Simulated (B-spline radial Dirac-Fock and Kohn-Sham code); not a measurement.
# Binding energies of Fr⁵⁵⁺

System: the Fr⁵⁵⁺ ion, 1s2 2s2 2p6 3s2 3p6 3d10 4s2 4p2; nuclear rms radius 5.6951 fm (A = 223).

Method: ΔSCF Dirac-Fock with Breit, self-energy and vacuum polarisation, finite nucleus, configuration average. Computed with a radial finite-basis atomic code. No correlation. Energies are counted from the vacuum level.

All terms are in eV, carry their sign (relaxation lowers the binding energy) and add up to the binding energy; ⟨r⟩ is the mean radius of the orbital in the initial state.

```
  subshell  −ε (Koopmans)  relaxation    Gaunt  retardation      QED  binding energy  ⟨r⟩ (bohr)
    K (1s)       104991.2      -59.11  -437.38        41.49  -210.22        104325.9       0.015
   L1 (2s)        21893.0      -22.13   -52.95         4.11   -33.71         21788.3       0.061
L2 (2p1/2)        21168.3      -26.97   -88.49         8.75    -1.84         21059.8       0.050
L3 (2p3/2)        18244.5      -22.48   -58.07        13.23    -4.17         18173.0       0.060
   M1 (3s)         7660.2       -4.22   -11.75         1.02    -8.24          7637.1       0.157
M2 (3p1/2)         7339.7       -5.12   -19.09         1.72    -0.71          7316.5       0.148
M3 (3p3/2)         6640.7       -4.01   -12.45         2.95    -1.18          6626.0       0.164
M4 (3d3/2)         6146.8       -5.64    -9.14         0.96     0.55          6133.5       0.141
M5 (3d5/2)         6000.7       -5.15    -6.69         1.04     0.18          5990.0       0.146
   N1 (4s)         3699.3       -0.45    -4.10         0.45    -2.76          3692.4       0.313
 N2,3 (4p)         3411.4       -0.43    -4.95         0.98    -0.35          3406.6       0.330
```

For the deepest level, K (1s), the Breit terms make up -0.379 % of the binding energy, QED -0.202 % and orbital relaxation -0.057 %.

Spin-orbit splittings: 2p 2886.8 eV, 3p 690.5 eV, 3d 143.5 eV.

Going to the tabulated ground configuration of the next ion removes an electron from N2,3 (4p), computed at 3406.6 eV. NIST lists 3556 ± 5 eV as the ionisation energy of this species (theoretical), +149.38 eV from the computed value. Where a p, d or f shell is open in either ion the computed value averages over both j values and all terms, while the table refers to the lowest levels; that difference holds spin-orbit splitting (largest in heavy or highly charged ions), term energies where several electrons share open shells, and correlation, and it can reach 10 % or more.
